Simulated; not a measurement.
Program: an electronic-structure code. Geometries: PBE0-D4/def2-TZVP. ΔE: electronic, gas phase. CCSD(T)/CBS is the MP2 limit (def2-TZVPP, def2-QZVPP) plus CCSD(T) − MP2 in def2-TZVPP, frozen cores. This one scheme is used for every species. For As outer-core shells are correlated without core-valence functions, which leaves a few kJ/mol of doubt a bond. Scalar relativity is left out up to krypton. One conformer a species, not always the lowest.

Reaction (substitution at a C–As bond): `NC([AsH2])C=O` + H₂S → `NC(S)C=O` + `[AsH3]`

`NC([AsH2])C=O`:

Z-matrix (Å, degrees):
```
C
As 1 2.011
C 1 1.499 2 105.8
N 1 1.435 2 113.0 3 128.9
H 1 1.098 2 102.0 3 -112.3
H 2 1.519 1 92.1 3 -170.5
H 2 1.524 1 93.2 3 -77.8
O 3 1.202 1 123.9 2 117.1
H 3 1.113 1 115.1 2 -62.2
H 4 1.014 1 109.8 2 -61.9
H 4 1.016 1 109.7 2 -177.8
```

H₂S:

```xyz
3

S     0.101   -0.165   -0.589
H     0.903    0.082    0.457
H    -1.004    0.083    0.131
```

`NC(S)C=O`:

```xyz
10

N    -0.750    0.936   -0.621
C     0.291    0.081   -0.134
S     0.489   -1.411   -1.158
C     0.140   -0.417    1.294
O    -0.800   -0.147    1.985
H    -1.626    0.425   -0.644
H    -0.882    1.712    0.020
H     1.251    0.614   -0.161
H     0.909   -0.752   -2.249
H     0.979   -1.041    1.667
```

`[AsH3]`:

```xyz
4

As    0.408   -0.002   -0.487
H     0.827   -0.134    0.970
H    -0.526    1.156   -0.169
H    -0.709   -1.020   -0.314
```

```tsv
species	CCSD(T)/CBS(def2) energy (Eh)
`NC([AsH2])C=O`	-2444.56289
H₂S	-398.97279
`NC(S)C=O`	-606.73690
`[AsH3]`	-2236.79077
```

(1) Work out ΔE.

Largest T1 diagnostic among the species: 0.013.

Results:

(1) ΔE = (-606.73690) + (-2236.79077) − (-2444.56289) − (-398.97279) = 0.00801 Eh = +21.0 kJ/mol.

In def2-TZVPP, CCSD(T) changes the Hartree–Fock value by +9.8 kJ/mol (the triples alone add +0.6 kJ/mol) and MP2 changes it by +13.0 kJ/mol.

Wall-clock times of runs on species here (3 to 11 atoms): PBE0-D4/def2-TZVPP single point (4 runs), 0.25 to 3 s each on 2 to 4 threads; PBE0-D4/def2-TZVP relaxation (4 runs), 0.6 to 65 s each on 2 to 4 threads; MP2/def2-QZVPP single point (2 runs), 16 to 28 s each on 4 threads; CCSD(T)/def2-QZVPP single point (2 runs), 8 s to 2.5 min each on 2 threads. The processor was AMD EPYC 7B13 (where recorded). Some hosts were shared with other jobs. The program was a development build.
